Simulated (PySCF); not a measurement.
A calculated (PBE0, PySCF 2.14, ANO-RCC-VTZP, the spin-free X2C one-electron Hamiltonian (Gaussian nucleus)) atom or ion has these occupied shells.

```
shell  electrons  orbital energy (eV)  rms radius, mean of both spins (bohr)
 1s α          1            -121839.7                                 0.0148
 1s β          1            -121839.7                                 0.0148
 2s α          1             -23023.3                                 0.0599
 2s β          1             -23023.2                                 0.0599
 2p α          3             -19164.9                                 0.0568
 2p β          3             -19164.9                                 0.0568
 3s α          1              -5890.0                                  0.153
 3s β          1              -5889.4                                  0.153
 3p α          3              -4815.6                                  0.158
 3p β          3              -4814.9                                  0.158
 3d α          5              -3838.4                                  0.146
 3d β          5              -3837.7                                  0.146
 4s α          1              -1543.9                                  0.329
 4s β          1              -1543.4                                  0.329
 4p α          3              -1189.3                                  0.354
 4p β          3              -1189.0                                  0.354
 4d α          5              -820.33                                  0.371
 4d β          5              -819.91                                  0.371
 4f α          7              -443.36                                  0.368
 4f β          7              -442.59                                  0.368
 5s α          1              -362.94                                  0.679
 5s β          1              -360.76                                  0.679
 5p α          3              -251.05                                  0.761
 5p β          3              -248.14                                  0.761
 5d α          5              -129.22                                  0.898
 5d β          5              -125.19                                  0.898
 6s α          1              -69.317                                   1.50
 6s β          1              -65.977                                   1.50
 6p α          3              -41.305                                   1.83
 6p β          3              -38.451                                   1.83
 5f α          5              -21.706                                   1.44
 6d α          1              -16.249                                   2.87
```

(1) Name the element and its charge.

Results:

(1) Pu²⁺ (plutonium, charge +2), in [Rn] 5f5 6d1, one real determinant (an excited configuration).
